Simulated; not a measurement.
(H2In-mu-OEt)2 (C₄H₁₄In₂O₂). Charge 0, multiplicity 1. Geometry PBE-D4/def2-SVP; atoms count from 1.

```xyz
22

In    1.152   -0.393   -1.316
H     2.636   -1.270   -1.243
H     0.238    0.431   -2.541
O     1.121    0.910    0.465
C     0.943    2.315    0.315
C     1.153    3.038    1.638
In   -0.253   -0.227    1.763
H     0.721   -1.081    2.903
H    -1.754    0.645    1.796
O    -0.295   -1.476   -0.054
C    -1.533   -1.911   -0.605
C    -1.311   -2.924   -1.720
H     1.678    2.694   -0.433
H    -0.071    2.554   -0.091
H     0.405    2.713    2.393
H     1.041    4.134    1.515
H     2.163    2.831    2.043
H    -2.143   -2.380    0.203
H    -2.131   -1.048   -0.990
H    -2.276   -3.284   -2.131
H    -0.742   -2.472   -2.561
H    -0.740   -3.798   -1.349
```

In the def2 sets In takes a core potential; there is no spin–orbit coupling.

(1) Estimate the Mulliken populations from the PBE0/def2-TZVP orbitals of the program.

(2) And the Mayer bond orders between heavy atoms (over 0.3)?

## Answers

(1) 
```
atom  charge (e)
 In1        0.62
  H2       -0.10
  H3       -0.10
  O4       -0.62
  C5       -0.03
  C6       -0.37
 In7        0.62
  H8       -0.10
  H9       -0.10
 O10       -0.62
 C11       -0.03
 C12       -0.37
 H13        0.10
 H14        0.11
 H15        0.13
 H16        0.12
 H17        0.13
 H18        0.10
 H19        0.10
 H20        0.12
 H21        0.13
 H22        0.13
```
Mulliken values depend strongly on the basis.

(2) In1–O4 0.42 (2.21 Å); In1–O10 0.43 (2.20 Å); O4–C5 0.97 (1.42 Å); O4–In7 0.43 (2.21 Å); C5–C6 1.01 (1.52 Å); In7–O10 0.42 (2.21 Å); O10–C11 0.97 (1.42 Å); C11–C12 1.01 (1.52 Å).
